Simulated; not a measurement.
Consider the redistribution: `[F][Sn]([F])([F])[I]` + `C[BH][GaH][CH3]` → `[F][SnH]([F])[I]` + `C[BH][Ga]([CH3])[F]`.

Calculated with an electronic-structure code (gas phase, PBE0-D4/def2-TZVP geometries, no zero-point term in ΔE). CCSD(T)/CBS is the MP2 limit (def2-TZVPP, def2-QZVPP) plus CCSD(T) − MP2 in def2-TZVPP, frozen cores. Functionals use def2-TZVPP. Elements past krypton have def2 core potentials. For Ga, I, Sn outer-core shells are correlated without core-valence functions, which leaves a few kJ/mol of doubt a bond. Scalar relativity is left out up to krypton. One conformer a species, not always the lowest.

| species | PBE-D4 energy (Eh) |
| --- | --- |
| `[F][Sn]([F])([F])[I]` | -811.52981 |
| `C[BH][GaH][CH3]` | -2030.28005 |
| `[F][SnH]([F])[I]` | -712.29431 |
| `C[BH][Ga]([CH3])[F]` | -2129.54295 |

(1) Work out ΔE.

Largest T1 diagnostic among the species: 0.013.

Results:

(1) ΔE = (-712.29431) + (-2129.54295) − (-811.52981) − (-2030.28005) = -0.02740 Eh = -71.9 kJ/mol. CCSD(T)/CBS gives -71.1 kJ/mol.

From PBE to PBE0 (25 % exact exchange), in def2-TZVPP and without D4, ΔE moves by −3.3 kJ/mol.

Wall-clock times of runs on species here: CCSD(T)/def2-TZVPP single point (4 runs), 2.4 s to 6.2 min each. They ran on 2 to 4 threads of various AMD EPYC and Arm Neoverse processors, plus one NVIDIA H100 GPU for one of the runs. Shared hosts and GPUs; development build.
